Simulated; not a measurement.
**Nudged elastic band run: B$_{9}$HN$_{9}$**

Input file:

```yaml
crystal:
  lattice:
    - [7.53, 0.0, 0.0]
    - [-3.765, 6.521171, 0.0]
    - [0.0, 0.0, 12.0]
  atoms:
    - { symbol: B, position: [0.00335555, -0.00360561, 0.07842156] }
    - { symbol: "N", position: [0.22430587, 0.10843341, 0.08009686], spin: 0.07 }
    - { symbol: B, position: [0.00351733, 0.32921704, 0.07587941] }
    - { symbol: "N", position: [0.22557156, 0.4402721, 0.07611994] }
    - { symbol: B, position: [0.00323486, 0.66190813, 0.07824618] }
    - { symbol: "N", position: [0.22426184, 0.77082426, 0.07978963], spin: 0.08 }
    - { symbol: B, position: [0.33687142, -0.00410106, 0.09723329] }
    - { symbol: "N", position: [0.56190105, 0.10847045, 0.07970837], spin: 0.08 }
    - { symbol: B, position: [0.33634606, 0.32939022, 0.07839706] }
    - { symbol: "N", position: [0.55901758, 0.44026183, 0.07965182] }
    - { symbol: B, position: [0.33640173, 0.6619277, 0.07825873] }
    - { symbol: "N", position: [0.55894883, 0.77378842, 0.07961016] }
    - { symbol: B, position: [0.67080867, -0.00365808, 0.0782432] }
    - { symbol: "N", position: [0.89246183, 0.10716441, 0.07614134] }
    - { symbol: B, position: [0.67083367, 0.32950278, 0.07820314] }
    - { symbol: "N", position: [0.89246456, 0.44027652, 0.0759618] }
    - { symbol: B, position: [0.67015137, 0.66260207, 0.07968864] }
    - { symbol: "N", position: [0.89249059, 0.77372906, 0.07967241] }
    - { symbol: H, position: [0.33769704, 0.99463043, 0.21067586], spin: 0.23 }
magnetization:
  spin_polarized: true
basis:
  ecutwfc: 420.0
kpoints:
  mp_grid: { grid: [2, 2, 1] }
hamiltonian:
  xc: lda
scf:
  occupations: { method: gaussian, width: 0.02 }
  lower_state_search: "off"
neb:
  images: 7
  f_tol: 0.03
  initial_path: linear
  max_iterations: 51
  optimiser: lbfgs
  final_atoms:
    - { symbol: B, position: [0.004142, -0.00365808, 0.0782432] }
    - { symbol: "N", position: [0.22579516, 0.10716441, 0.07614134] }
    - { symbol: B, position: [0.004167, 0.32950278, 0.07820314] }
    - { symbol: "N", position: [0.22579789, 0.44027652, 0.0759618] }
    - { symbol: B, position: [0.0034847, 0.66260207, 0.07968864] }
    - { symbol: "N", position: [0.22582392, 0.77372906, 0.07967241] }
    - { symbol: B, position: [0.33668888, -0.00360561, 0.07842156] }
    - { symbol: "N", position: [0.5576392, 0.10843341, 0.08009686] }
    - { symbol: B, position: [0.33685066, 0.32921704, 0.07587941] }
    - { symbol: "N", position: [0.55890489, 0.4402721, 0.07611994] }
    - { symbol: B, position: [0.33656819, 0.66190813, 0.07824618] }
    - { symbol: "N", position: [0.55759517, 0.77082426, 0.07978963] }
    - { symbol: B, position: [0.67020475, -0.00410106, 0.09723329] }
    - { symbol: "N", position: [0.89523438, 0.10847045, 0.07970837] }
    - { symbol: B, position: [0.66967939, 0.32939022, 0.07839706] }
    - { symbol: "N", position: [0.89235091, 0.44026183, 0.07965182] }
    - { symbol: B, position: [0.66973506, 0.6619277, 0.07825873] }
    - { symbol: "N", position: [0.89228216, 0.77378842, 0.07961016] }
    - { symbol: H, position: [0.67103037, 0.99463043, 0.21067586] }
  order_check: true
```

Run as:

```bash
$ dft run input.yaml --threads 2 --pin off --max-ram 5120MiB --backend cpu --events-out ev --progress --plain --runs-dir out
```

Output, in part (warnings, iteration lines):

```
NEB end point (image 0): max|allowed force component| = 2.288e-2 eV/Å (the criterion of neb.relax_end_points is 1.000e-2)
NEB end point (image 8): max|allowed force component| = 2.288e-2 eV/Å (the criterion of neb.relax_end_points is 1.000e-2)
NEB iter   1: max|band force component| = 1.193e0 eV/Å  barrier→ = 0.6787 eV  barrier← = 0.6787 eV  Δτ_max = 0.0202 Å  (169 SCF iters)
NEB iter   2: max|band force component| = 9.973e-1 eV/Å  barrier→ = 0.6008 eV  barrier← = 0.6008 eV  Δτ_max = 0.0326 Å  (59 SCF iters)
NEB iter   3: max|band force component| = 9.056e-1 eV/Å  barrier→ = 0.5220 eV  barrier← = 0.5220 eV  Δτ_max = 0.0768 Å  (58 SCF iters)
NEB iter   4: max|band force component| = 7.116e-1 eV/Å  barrier→ = 0.4246 eV  barrier← = 0.4246 eV  Δτ_max = 0.1264 Å  (62 SCF iters)
NEB iter   5: max|band force component| = 8.769e-1 eV/Å  barrier→ = 0.3793 eV  barrier← = 0.3793 eV  Δτ_max = 0.0145 Å  (63 SCF iters)
NEB iter   6: max|band force component| = 3.934e-1 eV/Å  barrier→ = 0.3373 eV  barrier← = 0.3373 eV  CI = image 3  Δτ_max = 0.0057 Å  (56 SCF iters)
NEB iter   7: max|band force component| = 3.865e-1 eV/Å  barrier→ = 0.3304 eV  barrier← = 0.3304 eV  CI = image 3  Δτ_max = 0.0296 Å  (46 SCF iters)
NEB iter   8: max|band force component| = 3.443e-1 eV/Å  barrier→ = 0.3139 eV  barrier← = 0.3139 eV  CI = image 3  Δτ_max = 0.0374 Å  (56 SCF iters)
[... lines left out ...]
Error: NEB band did not converge after 51 iterations: max|band force component| = 3.25e-2 eV/Å (threshold 3.0e-2); raise `neb.max_iterations` in a new run, which can start from the last band evaluated (`neb.initial_path`, with `crystal.atoms` and `neb.final_atoms` set to its first and last images), …
```

It did not converge within its limit. The band didn't meet its force threshold, so its energies are provisional: the largest band force was still 0.03 eV/Å, and over the last iterations the top stayed at 0.24 eV. Limits of this set-up: slab without dipole correction, a typed lattice constant that wasn't relaxed here.

Final band:

```tsv
image	path coordinate (Å)	energy (eV)
0	0.00	0.000
1	0.38	0.150
2	0.77	0.223
3	1.15	0.235
4	1.54	0.239
5	1.92	0.235
6	2.30	0.221
7	2.68	0.135
8	3.06	0.000
```

The run took 28 min on 2 threads of INTEL(R) XEON(R) PLATINUM 8581C CPU @ 2.10GHz (Emerald Rapids) (shared host), peak memory 1.9 GiB.
